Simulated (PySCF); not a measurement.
C₇H₆BFO₂.
SMILES with atom numbers: `[CH3:1][c:2]1[cH:3][cH:4][cH:5][c:6]2[c:7]1[O:8][B:9]([F:10])[O:11]2` (hydrogens: H12, H13, H14 on C1; H15 on C3; H16 on C4; H17 on C5)

The calculation used PBE0-D3(BJ)/def2-SVP geometry optimisation, gas phase in PySCF 2.14.0.

**Question.** List the bond lengths, angles and torsions at this level.

**Answer.** 
| bond | length (Å) | order |
| --- | --- | --- |
| C1–C2 | 1.497 | single |
| C2–C3 | 1.406 | aromatic |
| C3–C4 | 1.396 | aromatic |
| C4–C5 | 1.401 | aromatic |
| C5–C6 | 1.381 | aromatic |
| C6–C7 | 1.397 | aromatic |
| C7–O8 | 1.372 | single |
| O8–B9 | 1.375 | single |
| B9–F10 | 1.311 | single |
| B9–O11 | 1.376 | single |
| C2–C7 | 1.386 | aromatic |
| C6–O11 | 1.370 | single |
| C1–H12, C1–H13, C1–H14 | 1.100 | single |
| C3–H15 | 1.093 | single |
| C4–H16 | 1.092 | single |
| C5–H17 | 1.091 | single |

Bonds in one row agree within 0.01 Å and their mean is given. Orders are formal, as drawn. A selection of angles:
| angle | degrees |
| --- | --- |
| C2–C1–H12 | 111.1 |
| H12–C1–H13 | 107.4 |
| H12–C1–H14 | 108.6 |
| C1–C2–C3 | 123.3 |
| C1–C2–C7 | 121.9 |
| C3–C2–C7 | 114.8 |
| C2–C3–C4 | 122.4 |
| C2–C3–H15 | 118.4 |
| C4–C3–H15 | 119.2 |
| C3–C4–C5 | 121.7 |
| C3–C4–H16 | 119.2 |
| C5–C4–H16 | 119.1 |
| C4–C5–C6 | 116.1 |
| C4–C5–H17 | 122.5 |
| C6–C5–H17 | 121.5 |
| C5–C6–C7 | 122.0 |
| C5–C6–O11 | 129.0 |
| C7–C6–O11 | 109.0 |
| C6–C7–O8 | 109.0 |
| C2–C7–C6 | 123.1 |
| C2–C7–O8 | 127.9 |
| C7–O8–B9 | 104.6 |
| O8–B9–F10 | 123.4 |
| O8–B9–O11 | 112.7 |
| F10–B9–O11 | 123.8 |
| C6–O11–B9 | 104.7 |

Torsions: C6–C7–O8–B9 0° (synperiplanar); C7–O8–B9–F10 180° (antiperiplanar); O8–B9–O11–C6 0° (synperiplanar); C5–C6–O11–B9 180° (antiperiplanar). The mirror-image conformer, all signs reversed, is as good.

The 11 heavy atoms lie in one plane (0.004 Å rms). Of the pairs four or more bonds apart, O8···H14 is among the closest relative to their van der Waals radii: 2.65 Å, 97 % of the sum of Bondi's values. B9 (ring boron) is planar (angles 123.8°, 123.4° and 112.7°, sum 360.0°, 0.00 Å off the plane of its three neighbours). The 5-membered ring C6–C7–O8–B9–O11 has internal angles of 104.6° to 112.7°; it is planar, 0.00 Å rms from its mean plane, widest ring torsion 0°. O11 (ring oxygen) is bent (angle 104.7°). The C–C distances run from 1.381 Å (C5–C6, aromatic) to 1.497 Å (C1–C2, drawn single), a spread of 0.116 Å. The 6-membered ring C2–C3–C4–C5–C6–C7 has internal angles of 114.8° to 123.1° (sum 720°, against 720° for a flat polygon); it is planar, 0.00 Å rms from its mean plane, widest ring torsion 0°.

PBE0-D3(BJ)/def2-SVP frequencies: not computed here.

Cost: about 2.7 min of CPU time on one thread; the machine was shared, so the figure is rough. That covers the optimisation of the geometry.
